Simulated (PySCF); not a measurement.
C₄H₁₀N (SMILES CC(C)(C)[NH]), doublet, at a GFN2-xTB geometry. Base run: CAMB3LYP/cc-pVDZ in PySCF.

Input for PySCF:
```python
from pyscf import gto, scf, dft

mol = gto.M(
    atom='''
C     0.19015195    1.21024700   -0.90299999
C     0.03242255    0.04208387    0.08152079
C     0.52550450   -1.26421204   -0.61543363
C    -1.44634897   -0.16396132    0.45490665
N     0.77388566    0.15688990    1.26245358
H    -0.40178292    1.04011783   -1.79922751
H    -0.14568609    2.13415615   -0.43541975
H     1.23304723    1.32920529   -1.19355765
H     0.43150083   -2.09978383    0.07115875
H    -0.08013764   -1.44392391   -1.49952948
H     1.56825145   -1.15958780   -0.90388770
H    -1.52798287   -0.95846955    1.19019740
H    -1.84204757    0.74969235    0.89091934
H    -2.02909234   -0.42089903   -0.42560978
H     1.56635023    0.78631822    1.15981821
''',
    basis='cc-pvdz',
    spin=1,
    verbose=4,
)

mf = dft.UKS(mol)
mf.xc = 'camb3lyp'
mf.kernel()
mf.analyze()
```

The base run was repeated with changes; each row names its change, and settings that it needs were set with it.

| change | ΔE vs base (mEh) | fitting functions | dipole (D) |
|---|---|---|---|
| base | 0.000 | - | 1.53 |
| auxbasis = default (with mf = mf.density_fit()) | -0.143 | 580 | 1.53 |
| auxbasis = cc-pvtz-ri | -0.334 | 705 | 1.53 |
| auxbasis = even-tempered beta=2.0 | -0.002 | 840 | 1.53 |
| auxbasis = cc-pvtz-jkfit | -0.063 | 695 | 1.53 |
| auxbasis = def2-universal-jkfit | -0.105 | 557 | 1.53 |
| auxbasis = even-tempered beta=3.0 | -0.473 | 560 | 1.53 |
| auxbasis = def2-tzvp-ri | -0.232 | 530 | 1.53 |
| auxbasis = cc-pvdz-jkfit | -0.143 | 580 | 1.53 |
| only_dfj = on; auxbasis = def2-universal-jfit | -0.277 | 355 | 1.53 |

A fitting set is made for a task (jfit for Coulomb, jkfit for Coulomb and exchange, ri for correlation) and for a family of orbital bases.

Open shells are given as the SCF converged; they aren't shown to be the lowest states, and a large step between rows can be another state.
